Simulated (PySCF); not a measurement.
Isomers of C8H13P.

All values: PBE0/pcSseg-1 (PySCF) at GFN2-xTB geometries, gas phase, one conformer each.

Task: Rank by the highest IAO charge on any atom, lowest value first.
A. `[CH3:1][CH2:2][C:3]([CH3:4])=[C:5]=[P:6][CH:7]1[CH2:8][CH2:9]1` with C1–C2–C3–C4 -84°, C5–P6–C7–C8 -147°
B. `[CH:1]#[C:2][P:3]1[CH2:4][CH2:5][CH2:6][CH2:7][CH2:8][CH2:9]1` with C2–P3–C4–C5 -175°, P3–C4–C5–C6 -35°, C4–C5–C6–C7 -54°, C5–C6–C7–C8 101°
C. `[CH:1]#[C:2][P:3]([CH:4]=[CH2:5])[C:6]([CH3:7])([CH3:8])[CH3:9]` with C2–P3–C4–C5 17°
D. `[CH:1]1=[CH:2][P:3]1[CH:4]1[CH2:5][CH2:6][CH2:7][CH2:8][CH2:9]1` with C2–P3–C4–C5 112°, C1–C2–P3–C4 -94°, P3–C4–C5–C6 178°, C4–C5–C6–C7 -58°, C5–C6–C7–C8 57°
E. `[CH3:1][C:2]1=[CH:3][CH2:4][CH2:5][P:6]1[CH:7]1[CH2:8][CH2:9]1` with C5–P6–C7–C8 -99°, C2–C3–C4–C5 12°, C3–C4–C5–P6 -18°, C4–C5–P6–C7 -81°, P6–C7–C8–C9 -108°
F. `[CH2:1]=[CH:2][C:3]1=[C:4]([CH:5]([CH3:6])[CH3:7])[P:8]1[CH3:9]` with C1–C2–C3–C4 -178°, C3–C4–C5–C6 0°

Result: A (+0.349 e), F (+0.389 e), D (+0.411 e), E (+0.473 e), B (+0.529 e), C (+0.549 e).

Task: Rank by the lowest Hirshfeld charge on any atom, highest value first.
A. `[CH:1]1=[CH:2][P:3]1[CH:4]1[CH2:5][CH2:6][CH2:7][CH2:8][CH2:9]1` with C2–P3–C4–C5 112°, C1–C2–P3–C4 -94°, P3–C4–C5–C6 178°, C4–C5–C6–C7 -58°, C5–C6–C7–C8 57°
B. `[CH:1]#[C:2][P:3]([CH:4]=[CH2:5])[C:6]([CH3:7])([CH3:8])[CH3:9]` with C2–P3–C4–C5 17°
C. `[CH3:1][CH2:2][C:3]([CH3:4])=[C:5]=[P:6][CH:7]1[CH2:8][CH2:9]1` with C1–C2–C3–C4 -84°, C5–P6–C7–C8 -147°
D. `[CH2:1]=[P:2]1([C:3]2=[CH:4][CH2:5][CH2:6][CH2:7]2)[CH2:8][CH2:9]1` with C1–P2–C3–C4 8°, C3–C4–C5–C6 -13°, C4–C5–C6–C7 20°, C5–C6–C7–C3 -21°, C1–P2–C8–C9 102°
E. `[CH2:1]=[CH:2][C:3]1=[C:4]([CH:5]([CH3:6])[CH3:7])[P:8]1[CH3:9]` with C1–C2–C3–C4 -178°, C3–C4–C5–C6 0°

Result: A (-0.084 e), C (-0.115 e), B (-0.129 e), E (-0.184 e), D (-0.317 e).

Task: Rank by the highest Hirshfeld charge on any atom, highest value first.
A. `[CH2:1]=[P:2]1([C:3]2=[CH:4][CH2:5][CH2:6][CH2:7]2)[CH2:8][CH2:9]1` with C1–P2–C3–C4 8°, C3–C4–C5–C6 -13°, C4–C5–C6–C7 20°, C5–C6–C7–C3 -21°, C1–P2–C8–C9 102°
B. `[CH3:1][CH2:2][P:3]1[CH:4]=[CH:5][CH:6]([CH3:7])[CH:8]=[CH:9]1` with C1–C2–P3–C4 176°, C2–P3–C4–C5 -135°, C4–C5–C6–C7 -82°, C5–C6–C8–C9 -39°, C2–P3–C9–C8 134°
C. `[CH3:1][C:2]1=[CH:3][CH2:4][CH2:5][P:6]1[CH:7]1[CH2:8][CH2:9]1` with C5–P6–C7–C8 -99°, C2–C3–C4–C5 12°, C3–C4–C5–P6 -18°, C4–C5–P6–C7 -81°, P6–C7–C8–C9 -108°
D. `[CH3:1][CH2:2][C:3]([CH3:4])=[C:5]=[P:6][CH:7]1[CH2:8][CH2:9]1` with C1–C2–C3–C4 -84°, C5–P6–C7–C8 -147°
E. `[CH:1]#[C:2][P:3]1[CH2:4][CH2:5][CH2:6][CH2:7][CH2:8][CH2:9]1` with C2–P3–C4–C5 -175°, P3–C4–C5–C6 -35°, C4–C5–C6–C7 -54°, C5–C6–C7–C8 101°
F. `[CH:1]1=[CH:2][P:3]1[CH:4]1[CH2:5][CH2:6][CH2:7][CH2:8][CH2:9]1` with C2–P3–C4–C5 112°, C1–C2–P3–C4 -94°, P3–C4–C5–C6 178°, C4–C5–C6–C7 -58°, C5–C6–C7–C8 57°

Result: A (+0.323 e), E (+0.185 e), B (+0.159 e), C (+0.147 e), F (+0.107 e), D (+0.078 e).

All values together:

```
           SMILES  μ (D)  HOMO (eV)  LUMO (eV)  lowest IAO charge (e)  highest IAO charge (e)  lowest Hirshfeld charge (e)  highest Hirshfeld charge (e)
 Cc1c[pH]cc1C(C)C   1.57      -6.46      -0.87             -0.424 (C)              +0.408 (P)                   -0.123 (C)                    +0.112 (P)
  CCP1C=CC(C)C=C1   1.07      -6.21       0.01             -0.423 (C)              +0.516 (P)                   -0.120 (C)                    +0.159 (P)
C=P1(C2=CCCC2)CC1   3.87      -5.41      -0.33             -0.889 (C)              +1.061 (P)                   -0.317 (C)                    +0.323 (P)
C#CP(C=C)C(C)(C)C   1.36      -6.55      -0.27             -0.418 (C)              +0.549 (P)                   -0.129 (C)                    +0.187 (P)
C=CC1=C(C(C)C)P1C   1.73      -6.12      -1.05             -0.624 (C)              +0.389 (P)                   -0.184 (C)                    +0.092 (P)
     C#CPC1CCCCC1   1.56      -6.85      -0.01             -0.268 (C)              +0.402 (P)                   -0.106 (C)                    +0.147 (P)
 C#CP(C(C)C)C1CC1   1.38      -6.77       0.18             -0.419 (C)              +0.542 (P)                   -0.124 (C)                    +0.195 (P)
     C#CP1CCCCCC1   1.53      -6.63       0.36             -0.430 (C)              +0.529 (P)                   -0.111 (C)                    +0.185 (P)
  CCC(C)=C=PC1CC1   1.73      -6.64      -0.88             -0.416 (C)              +0.349 (P)                   -0.115 (C)                    +0.078 (P)
 C=CP=C=C(C)C(C)C   1.89      -6.61      -1.32             -0.416 (C)              +0.363 (P)                   -0.122 (C)                    +0.082 (P)
   C1=CP1C1CCCCC1   1.48      -6.39      -0.26             -0.306 (C)              +0.411 (P)                   -0.084 (C)                    +0.107 (P)
   CC1=CCCP1C1CC1   1.36      -6.38       0.29             -0.441 (C)              +0.473 (P)                   -0.122 (C)                    +0.147 (P)
```

Conformers: `[CH3:1][c:2]1[cH:3][pH:4][cH:5][c:6]1[CH:7]([CH3:8])[CH3:9]` with C5–C6–C7–C8 -87°; `[CH3:1][CH2:2][P:3]1[CH:4]=[CH:5][CH:6]([CH3:7])[CH:8]=[CH:9]1` with C1–C2–P3–C4 176°, C2–P3–C4–C5 -135°, C4–C5–C6–C7 -82°, C5–C6–C8–C9 -39°, C2–P3–C9–C8 134°; `[CH2:1]=[P:2]1([C:3]2=[CH:4][CH2:5][CH2:6][CH2:7]2)[CH2:8][CH2:9]1` with C1–P2–C3–C4 8°, C3–C4–C5–C6 -13°, C4–C5–C6–C7 20°, C5–C6–C7–C3 -21°, C1–P2–C8–C9 102°; `[CH:1]#[C:2][P:3]([CH:4]=[CH2:5])[C:6]([CH3:7])([CH3:8])[CH3:9]` with C2–P3–C4–C5 17°; `[CH2:1]=[CH:2][C:3]1=[C:4]([CH:5]([CH3:6])[CH3:7])[P:8]1[CH3:9]` with C1–C2–C3–C4 -178°, C3–C4–C5–C6 0°; `[CH:1]#[C:2][PH:3][CH:4]1[CH2:5][CH2:6][CH2:7][CH2:8][CH2:9]1` with C2–P3–C4–C5 53°, P3–C4–C5–C6 180°, C4–C5–C6–C7 57°, C5–C6–C7–C8 -58°, C6–C7–C8–C9 58°; `[CH:1]#[C:2][P:3]([CH:4]([CH3:5])[CH3:6])[CH:7]1[CH2:8][CH2:9]1` with C2–P3–C4–C5 -167°, C2–P3–C7–C8 -159°; `[CH:1]#[C:2][P:3]1[CH2:4][CH2:5][CH2:6][CH2:7][CH2:8][CH2:9]1` with C2–P3–C4–C5 -175°, P3–C4–C5–C6 -35°, C4–C5–C6–C7 -54°, C5–C6–C7–C8 101°; `[CH3:1][CH2:2][C:3]([CH3:4])=[C:5]=[P:6][CH:7]1[CH2:8][CH2:9]1` with C1–C2–C3–C4 -84°, C5–P6–C7–C8 -147°; `[CH2:1]=[CH:2][P:3]=[C:4]=[C:5]([CH3:6])[CH:7]([CH3:8])[CH3:9]` with C1–C2–P3–C4 178°, C4–C5–C7–C8 31°; `[CH:1]1=[CH:2][P:3]1[CH:4]1[CH2:5][CH2:6][CH2:7][CH2:8][CH2:9]1` with C2–P3–C4–C5 112°, C1–C2–P3–C4 -94°, P3–C4–C5–C6 178°, C4–C5–C6–C7 -58°, C5–C6–C7–C8 57°; `[CH3:1][C:2]1=[CH:3][CH2:4][CH2:5][P:6]1[CH:7]1[CH2:8][CH2:9]1` with C5–P6–C7–C8 -99°, C2–C3–C4–C5 12°, C3–C4–C5–P6 -18°, C4–C5–P6–C7 -81°, P6–C7–C8–C9 -108°.

Time and hardware: 12 timed runs behind this (PBE0/pcSseg-1 NMR shielding; inputs of 22 atoms) needed 40 s to 3.2 min of wall time each (median 67 s), on one thread of various Arm Neoverse and Intel Xeon processors (where recorded). Some hosts were shared with other jobs, which can slow a run.
